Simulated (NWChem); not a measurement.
```csv
,SMILES,formula,geometry optimised at
A,[Cl][Bi]([Cl])[Cl],BiCl3,PBE0/def2-SVP
B,II,I2,PBE-D3(BJ)/def2-SVP
C,[F][Y]([Cl])[Cl],YCl2F,PBE0/def2-SVP
D,[F][In]([Cl])[Cl],InCl2F,PBE0/def2-SVP
```

Q: Rank by vertical ionisation energy (ΔSCF), lowest first, as NWChem gives it at B3LYP/def2-SVP; def2 core potentials past Kr.

A: B (9.53 eV), A (10.46 eV), C (10.99 eV), D (11.55 eV)
